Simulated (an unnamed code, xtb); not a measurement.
## Relative energy of two structures of CH4SeSi2

Structure I: `C1=[SiH][Se][SiH2]1`, a singlet. Structure II: a singlet given by its coordinates. Both are isolated molecules in the gas phase, relaxed with B3LYP/6-31G*.

I (Å):

```xyz
8

C     0.5918    0.3256    1.8461
Se    2.5762    0.6647   -0.5088
Si    1.9844    1.2963    1.5763
Si    0.6327   -0.5134    0.2005
H    -0.1001    0.2100    2.6721
H     2.7247    2.3093    2.3711
H     0.9158   -1.9738    0.1721
H    -0.4765   -0.2323   -0.7504
```

II (Å):

```xyz
8

C    -1.2441   -0.2803   -0.8732
Se    1.8870    0.6177    0.0524
Si    0.4793   -1.1633   -0.9381
Si    1.8152    1.0491   -2.1062
H    -1.5829   -0.2569    0.1718
H     1.0038   -0.4490   -2.3883
H    -1.2954    0.7478   -1.2501
H    -1.9712   -0.8851   -1.4327
```

Close contacts (Å): C1–Si3 1.94, Se2–Si3 2.48, Se2–Si4 2.20, Si3–Si4 2.84, C1–H5 1.10, C1–H7 1.10, C1–H8 1.10, Si3–H6 1.70, Si4–H6 1.73.

Energies in hartree; the thermal terms are from B3LYP/6-31G* harmonic frequencies (ideal gas, rigid rotor, one conformer each, 298.15 K, 1 atm) and include the zero-point energy:

```
                               I            II
E, CCSD(T)/def2-SVP  −3017.999322  −3017.992347
    E, MP2/def2-SVP  −3017.943444  −3017.927511
  E, MP2/def2-TZVPP  −3018.606604  −3018.584536
  zero-point energy      0.042597      0.046145
       H(298 K) − E      0.049168      0.053583
       G(298 K) − E      0.012531      0.014281
```

Task: Correct the CCSD(T) difference for the basis set by the MP2 change, then work out ΔE, ΔE₀, ΔH and ΔG for I → II in kcal/mol (1 Eh = 627.51 kcal/mol) and the equilibrium ratio [II]/[I].

Result: 1. Differences II − I: CCSD(T) +0.006975, MP2 in the small set +0.015933, MP2 in the large set +0.022068 Eh.
2. ΔE = +0.006975 + (+0.022068 − (+0.015933)) = +0.013110 Eh = +8.23 kcal/mol.
3. ΔE₀ = ΔE + ΔZPE = +0.013110 + (+0.003548) Eh = +10.45 kcal/mol.
4. ΔH = ΔE + (+0.004415) Eh = +11.00 kcal/mol.
5. ΔG = ΔE + (+0.001750) Eh = +9.32 kcal/mol, so ΔS = (ΔH − ΔG)/T = +23.5 J/(mol K).
6. kT = 0.9442 mEh, so K = [II]/[I] = exp(−ΔG/kT) = exp(−15.74) ≈ 1.5 × 10^−7.

Structure I is favoured at this temperature. An error of 1 kcal/mol in ΔG would change K by a factor of 5.4. The basis-set step is large, which makes the value less sure. Mirror images and further conformers aren't counted.

Other levels gave ΔE = +2.6 (B3LYP/6-31G*); +12.8 (HF/def2-SVP); +10.0 (MP2/def2-SVP); +4.4 (CCSD(T)/def2-SVP) kcal/mol. The correlated steps freeze 20 core orbitals; the filled d shell of Se is correlated, in a basis made for valence electrons. Programs: unnamed code.

Hardware: 14 timed runs behind this (inputs of 8 atoms), on one thread of Intel Xeon Platinum 8375C (Ice Lake). The unnamed code was a development build.
